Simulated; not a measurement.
Reactions of BH₅OSi₂ (`[SiH3][SiH]1BO1`).

Gas-phase electronic energies from the program, PBE0-D4/def2-TZVP geometries. CBS: MP2 limit from def2 TZ/QZ plus the TZ coupled-cluster correction, frozen cores. This one scheme is used for every species. Functionals use def2-TZVPP. For As, Se outer-core shells are correlated without core-valence functions, which leaves a few kJ/mol of doubt a bond. Scalar relativity is left out up to krypton. One conformer a species, not always the lowest.

```json
{"reaction": "`[SiH3][SiH]1BO1` + `CC(C)S` → `CC(C)S[SiH3]` + `B1O[SiH2]1`", "ωB97X-V (kJ/mol)": "-48", "PBE0-D4 (kJ/mol)": "-43", "PBE-D4 (kJ/mol)": "-39"}
{"reaction": "`[SiH3][SiH]1BO1` + `[AsH3]` → `[SiH3][AsH2]` + `B1O[SiH2]1`", "ωB97X-V (kJ/mol)": "-22", "PBE0-D4 (kJ/mol)": "-20", "PBE-D4 (kJ/mol)": "-16"}
{"reaction": "`[SiH3][SiH]1BO1` + `OB(F)CF` → `F[SiH]1BO1` + `OB([SiH3])CF`", "ωB97X-V (kJ/mol)": "42", "PBE0-D4 (kJ/mol)": "53", "PBE-D4 (kJ/mol)": "53"}
{"reaction": "`[SiH3][SiH]1BO1` + H–F → `F[SiH]1BO1` + SiH₄", "ωB97X-V (kJ/mol)": "-137", "PBE0-D4 (kJ/mol)": "-116", "PBE-D4 (kJ/mol)": "-111"}
{"reaction": "`[SiH3][SiH]1BO1` + H₂Se → `[SeH][SiH]1BO1` + SiH₄", "ωB97X-V (kJ/mol)": "-65", "PBE0-D4 (kJ/mol)": "-61", "PBE-D4 (kJ/mol)": "-57"}
{"reaction": "`[SiH3][SiH]1BO1` + H₂O → `O[SiH]1BO1` + SiH₄", "ωB97X-V (kJ/mol)": "-99", "PBE0-D4 (kJ/mol)": "-81", "PBE-D4 (kJ/mol)": "-75"}
{"reaction": "`[SiH3][SiH]1BO1` + `C[SiH](N)S` → `C[SiH](S)N[SiH3]` + `B1O[SiH2]1`", "ωB97X-V (kJ/mol)": "-51", "PBE0-D4 (kJ/mol)": "-39", "PBE-D4 (kJ/mol)": "-32"}
```

Question: Give the CCSD(T)/CBS values in the same order. (Estimate.)

Answer: the program gave: -51, -25, 42, -131, -68, -94, -53 kJ/mol.

Largest T1 diagnostic: 0.017, for `B1O[SiH2]1`.

Wall-clock times of runs on species here (2 to 15 atoms): PBE-D4/def2-TZVPP single point (17 runs), 0.2 to 3 s each on 2 to 4 threads, plus one NVIDIA H100 GPU for 2 of the runs; PBE0-D4/def2-TZVP vibrational analysis (13 runs), 0.8 s to 1.8 min each on 2 to 4 threads. They ran on various AMD EPYC and Arm Neoverse processors (where recorded). Some hosts and some GPUs were shared, so the times are rough. The program was a development build.
